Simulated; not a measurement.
Steps of a relaxation of C$_{2}$H$_{9}$AlO (`[CH3][AlH-]([CH3])[OH2+]`) with RKS PBE-D4/def2-SVP.

```sh
$ dft run in.yaml --threads 2 --pin off --events-out ev --progress --plain --max-ram 32768MiB --backend cpu
```

```yaml
crystal:
  periodic: [false, false, false]
  atoms:
    - {symbol: C, position_ang: [-1.016700, 1.254600, -0.739500]}
    - {symbol: Al, position_ang: [-0.459500, -0.341100, 0.199900]}
    - {symbol: C, position_ang: [1.184800, -1.003700, -0.660100]}
    - {symbol: O, position_ang: [-0.060700, 0.073800, 1.958300]}
    - {symbol: H, position_ang: [-1.251200, 1.050600, -1.835100]}
    - {symbol: H, position_ang: [-2.000300, 1.687500, -0.285800]}
    - {symbol: H, position_ang: [-0.252800, 2.081800, -0.677200]}
    - {symbol: H, position_ang: [-1.547100, -1.444800, 0.099400]}
    - {symbol: H, position_ang: [1.026600, -1.224300, -1.670300]}
    - {symbol: H, position_ang: [1.560600, -1.918800, -0.096100]}
    - {symbol: H, position_ang: [1.991600, -0.223400, -0.555800]}
    - {symbol: H, position_ang: [0.274600, -0.757500, 2.355300]}
    - {symbol: H, position_ang: [0.570700, 0.730700, 1.921700]}
basis:
  gaussian: {orbitals: def2-SVP}
hamiltonian: {xc: pbe, dispersion: d4}
relax: {f_tol: 0.03, max_steps: 200}
```

Positions (Å) and forces (eV/Å) along the path, 11 of 23 steps:

```xyz
13
step=1 energy=-10850.0694 eV
C    -1.017    1.255   -0.740   -1.365    1.654    0.353
Al   -0.460   -0.341    0.200   -0.520   -0.666   -3.270
C     1.185   -1.004   -0.660    1.381    0.337    3.764
O    -0.061    0.074    1.958   -2.797   -2.739    1.193
H    -1.251    1.051   -1.835    0.329    0.074    0.832
H    -2.000    1.688   -0.286    1.148   -0.372   -0.647
H    -0.253    2.082   -0.677   -0.365   -0.183   -0.281
H    -1.547   -1.445    0.099   -0.720   -0.703    0.660
H     1.027   -1.224   -1.670   -0.342   -0.556   -2.243
H     1.561   -1.919   -0.096   -0.050    0.420   -0.700
H     1.992   -0.223   -0.556   -0.107   -0.373   -0.321
H     0.275   -0.757    2.355    0.325    0.364    0.301
H     0.571    0.731    1.922    3.083    2.744    0.358
13
step=2 energy=-10850.8364 eV
C    -1.061    1.331   -0.712   -0.454    0.495    0.115
Al   -0.507   -0.385    0.075   -0.328   -0.488   -1.428
C     1.252   -1.028   -0.608    0.254    0.113    1.107
O    -0.082    0.037    1.885   -0.531   -0.335    0.837
H    -1.266    1.114   -1.790    0.041    0.116    0.130
H    -2.016    1.765   -0.296    0.434   -0.210   -0.192
H    -0.295    2.146   -0.693   -0.112   -0.152   -0.046
H    -1.645   -1.528    0.246    0.045    0.033    0.164
H     1.089   -1.266   -1.660    0.077   -0.229   -0.713
H     1.650   -1.946   -0.102   -0.115    0.163   -0.245
H     2.064   -0.259   -0.554   -0.136   -0.114   -0.126
H     0.266   -0.764    2.332    0.217    0.327    0.104
H     0.573    0.747    1.893    0.607    0.283    0.293
13
step=5 energy=-10850.9716 eV rejected
C    -1.110    1.346   -0.756    0.083   -0.046    0.169
Al   -0.519   -0.426   -0.084   -0.298   -0.053    0.114
C     1.274   -1.055   -0.646   -0.119    0.132    0.052
O    -0.091   -0.006    1.899    0.063    0.451   -0.097
H    -1.347    1.287   -1.840    0.048    0.000   -0.041
H    -2.015    1.757   -0.260    0.061   -0.028    0.028
H    -0.287    2.087   -0.651   -0.051    0.132   -0.077
H    -1.646   -1.498    0.325   -0.051   -0.187   -0.121
H     1.241   -1.370   -1.711    0.102   -0.081   -0.009
H     1.605   -1.925   -0.042    0.120   -0.084   -0.080
H     2.047   -0.259   -0.569    0.028   -0.061   -0.029
H     0.329   -0.713    2.423    0.008   -0.205   -0.018
H     0.540    0.740    1.927    0.005    0.031    0.109
13
step=7 energy=-10851.0137 eV
C    -1.111    1.353   -0.744   -0.023   -0.010    0.008
Al   -0.525   -0.419   -0.079    0.023    0.024   -0.007
C     1.274   -1.062   -0.639   -0.005   -0.022    0.008
O    -0.080    0.086    1.881    0.015   -0.026    0.034
H    -1.358    1.303   -1.828    0.004   -0.001   -0.004
H    -2.024    1.725   -0.231    0.009    0.009    0.001
H    -0.327    2.136   -0.645   -0.006    0.002   -0.003
H    -1.626   -1.547    0.282   -0.007   -0.009    0.008
H     1.247   -1.419   -1.693    0.002    0.003   -0.003
H     1.646   -1.922   -0.039    0.009    0.009   -0.007
H     2.054   -0.269   -0.608    0.006   -0.005   -0.003
H     0.168   -0.698    2.413   -0.022    0.037   -0.034
H     0.681    0.698    1.945   -0.005   -0.012    0.002
13
step=10 energy=-10851.0166 eV
C    -1.124    1.356   -0.761    0.008    0.001    0.002
Al   -0.508   -0.397   -0.076   -0.011    0.013   -0.002
C     1.286   -1.048   -0.643    0.012   -0.002    0.006
O    -0.069    0.103    1.888    0.180   -0.050    0.098
H    -1.398    1.287   -1.837   -0.001   -0.005    0.005
H    -2.023    1.734   -0.229    0.002   -0.001   -0.002
H    -0.342    2.145   -0.695   -0.007   -0.004   -0.002
H    -1.596   -1.531    0.316   -0.003   -0.004    0.004
H     1.250   -1.411   -1.695   -0.003    0.004    0.006
H     1.656   -1.907   -0.040    0.005    0.003   -0.006
H     2.074   -0.263   -0.622   -0.006   -0.002   -0.001
H     0.045   -0.705    2.435   -0.028    0.158   -0.106
H     0.771    0.603    1.974   -0.148   -0.111   -0.002
13
step=11 energy=-10851.0173 eV
C    -1.130    1.359   -0.767    0.015   -0.010   -0.017
Al   -0.501   -0.389   -0.080   -0.016    0.025    0.045
C     1.293   -1.043   -0.644    0.005    0.000   -0.006
O    -0.061    0.110    1.885    0.291   -0.107    0.200
H    -1.419    1.281   -1.839   -0.003    0.003    0.003
H    -2.024    1.737   -0.226    0.009   -0.010   -0.002
H    -0.349    2.149   -0.717   -0.010   -0.008   -0.001
H    -1.584   -1.520    0.335   -0.009   -0.014   -0.011
H     1.254   -1.411   -1.693    0.007    0.004    0.007
H     1.666   -1.898   -0.037   -0.005    0.012   -0.009
H     2.080   -0.256   -0.631   -0.006   -0.004   -0.003
H    -0.022   -0.698    2.446   -0.019    0.265   -0.192
H     0.817    0.545    1.983   -0.260   -0.155   -0.014
13
step=12 energy=-10851.0200 eV
C    -1.131    1.356   -0.773    0.010    0.001    0.013
Al   -0.495   -0.381   -0.065   -0.016    0.019   -0.077
C     1.293   -1.034   -0.648    0.018    0.002    0.035
O    -0.047    0.122    1.896    0.219   -0.116    0.148
H    -1.426    1.265   -1.842   -0.001   -0.013    0.005
H    -2.022    1.736   -0.231    0.000    0.006   -0.002
H    -0.353    2.150   -0.735   -0.009   -0.007    0.004
H    -1.579   -1.520    0.327    0.003    0.006    0.041
H     1.246   -1.405   -1.696   -0.012    0.009    0.005
H     1.673   -1.887   -0.043    0.007    0.003   -0.004
H     2.080   -0.246   -0.643    0.002   -0.002   -0.001
H    -0.078   -0.678    2.467   -0.001    0.199   -0.145
H     0.860    0.487    2.000   -0.219   -0.108   -0.021
13
step=16 energy=-10851.0289 eV rejected
C    -1.161    1.349   -0.807    0.001   -0.006    0.034
Al   -0.471   -0.339   -0.041   -0.073   -0.121   -0.136
C     1.307   -1.002   -0.641    0.067    0.050    0.032
O     0.053    0.160    1.901    0.004   -0.111    0.132
H    -1.488    1.216   -1.862    0.045   -0.039    0.002
H    -2.044    1.746   -0.262    0.019    0.007    0.037
H    -0.385    2.144   -0.814   -0.010    0.049   -0.018
H    -1.544   -1.482    0.403    0.031    0.057    0.063
H     1.259   -1.335   -1.701   -0.026    0.005   -0.041
H     1.702   -1.873   -0.073   -0.036    0.025    0.025
H     2.086   -0.207   -0.617    0.030   -0.010   -0.010
H    -0.315   -0.540    2.480   -0.026    0.074   -0.045
H     1.020    0.128    2.050   -0.026    0.020   -0.077
13
step=17 energy=-10851.0329 eV
C    -1.157    1.351   -0.802   -0.001    0.009   -0.007
Al   -0.477   -0.348   -0.057    0.022    0.024    0.013
C     1.310   -1.000   -0.644   -0.001   -0.001    0.005
O     0.032    0.152    1.897    0.019    0.003   -0.021
H    -1.477    1.219   -1.859   -0.005   -0.001    0.001
H    -2.039    1.739   -0.249    0.001    0.000   -0.002
H    -0.386    2.152   -0.807   -0.002   -0.003    0.000
H    -1.543   -1.472    0.429   -0.017   -0.023    0.001
H     1.268   -1.342   -1.702   -0.001    0.002    0.003
H     1.684   -1.870   -0.060    0.004    0.000   -0.001
H     2.098   -0.214   -0.616   -0.003    0.002   -0.002
H    -0.297   -0.572    2.466    0.006    0.010    0.006
H     1.003    0.170    2.020   -0.022   -0.021    0.006
13
step=20 energy=-10851.0356 eV
C    -1.162    1.349   -0.805   -0.001   -0.003    0.003
Al   -0.466   -0.340   -0.051    0.002   -0.009   -0.027
C     1.320   -0.987   -0.644    0.009    0.006   -0.001
O     0.064    0.159    1.892    0.010   -0.050    0.066
H    -1.508    1.202   -1.851    0.002   -0.004    0.003
H    -2.031    1.747   -0.239    0.000    0.004    0.002
H    -0.390    2.149   -0.838   -0.001    0.001   -0.001
H    -1.533   -1.472    0.426    0.005    0.009    0.008
H     1.270   -1.340   -1.698   -0.002   -0.002   -0.001
H     1.710   -1.848   -0.057   -0.001    0.000    0.001
H     2.101   -0.193   -0.634   -0.003   -0.001    0.002
H    -0.378   -0.484    2.484    0.025    0.048   -0.035
H     1.024    0.024    2.030   -0.044    0.000   -0.019
13
step=23 energy=-10851.0364 eV
C    -1.165    1.347   -0.804    0.001    0.004   -0.002
Al   -0.460   -0.339   -0.053   -0.004   -0.003    0.005
C     1.329   -0.979   -0.645    0.000    0.001    0.001
O     0.083    0.162    1.890    0.008   -0.008    0.004
H    -1.536    1.190   -1.842    0.000    0.000    0.002
H    -2.021    1.755   -0.224    0.002   -0.002    0.000
H    -0.391    2.143   -0.863   -0.002   -0.001   -0.001
H    -1.525   -1.470    0.428   -0.001   -0.002   -0.002
H     1.280   -1.336   -1.698   -0.001    0.001    0.001
H     1.724   -1.836   -0.056    0.000    0.000    0.000
H     2.104   -0.180   -0.638    0.001    0.001    0.000
H    -0.425   -0.417    2.493    0.014    0.009   -0.010
H     1.023   -0.074    2.027   -0.019    0.000    0.003
```

Run time 42 s (2 threads of an AMD EPYC 7R13 on a shared host); peak host memory 0.18 GiB.
